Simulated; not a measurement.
Saddle point of C$_{2}$H$_{8}$OSi, singlet (C₂H₈OSi (CC[SiH2]O) → SiH₂O ([O][SiH2]) + C₂H₆ (CC); bonds formed: C2–H5; bonds broken: Si1–C2, O4–H5), PBE0-D4/def2-TZVP structure:

```tsv
atom	x (Å)	y (Å)	z (Å)
Si1	-1.2966	0.1042	1.0147
C2	0.5978	-0.2460	0.1859
C3	0.7918	0.0282	-1.2968
O4	-0.9774	1.6118	1.3137
H5	0.1011	0.8815	0.7224
H6	-1.4090	-0.9013	2.1058
H7	-2.1380	-0.3391	-0.1321
H8	1.5215	-0.1601	0.7676
H9	0.2919	-1.2931	0.3626
H10	-0.1467	-0.0844	-1.8443
H11	1.5220	-0.6504	-1.7417
H12	1.1418	1.0489	-1.4579
```

Energies are electronic, without zero-point energy. Barriers and step energies count from the start structure reached by relaxing down the imaginary mode; all methods use the PBE0-D4 structures, on which another method's saddle can fall below an end. Basis: def2-TZVPP, with def2-QZVPP for the basis limit; cores frozen in the correlated methods. B3LYP uses VWN-RPA correlation. Extrapolation: Hartree–Fock as exp(−7.88 √X), correlation as X^−2.97.

| method | barrier (kcal/mol) | step energy (kcal/mol) |
| --- | --- | --- |
| SPW92 | 57.11 | 43.33 |
| PBE-D4 | 59.89 | 37.75 |
| BLYP-D4 | ? | 33.71 |
| r2SCAN-D4 | 63.80 | 41.13 |
| B97M-V | ? | 40.25 |
| PBE0-D4 | ? | 43.39 |
| B3LYP-D4 | 67.43 | 38.86 |
| r2SCAN0-D4 | 68.19 | 45.09 |
| BHLYP-D4 | 74.31 | 44.50 |
| CAM-B3LYP-D4 | 69.35 | 41.73 |
| wB97X-V | 69.23 | 43.21 |
| wB97M-V | 68.34 | 42.01 |
| B2PLYP | 67.67 | 38.85 |
| PBE-QIDH | 68.79 | 44.86 |
| RPA on PBE | 68.16 | 38.50 |
| HF | 84.93 | 46.82 |
| MP2 | 66.80 | 40.64 |
| CCSD | 72.37 | 42.82 |
| CCSD(T) | 69.30 | 41.20 |

(1) Fill in the withheld barriers. (An estimate is asked for; the value comes from the calculation.)

T1 diagnostic: at most 0.018.

Results:

(1) Computed: B97M-V 66.96; BLYP-D4 62.68; PBE0-D4 65.99 kcal/mol. Each is the energy of the saddle less that of the start structure, by the same method.

For comparison, the barrier by CCSD(T) at an estimated basis limit (MP2 extrapolated from triple and quadruple zeta, plus CCSD(T) − MP2 in triple zeta) is 68.65 kcal/mol.

Labels in which every atom is bracketed show which atoms are joined, not bond orders.

For scale, one of the runs: CCSD(T)/def2-TZVPP, 247 basis functions, launched by `dft run in.yaml --threads 4 --pin off --events-out ev --progress --plain --max-ram 9574MiB`. Hardware: 4 CPU threads of an Intel Xeon Platinum 8175M, shared host. Wall time 2.1 min; peak host memory 5.1 GiB.
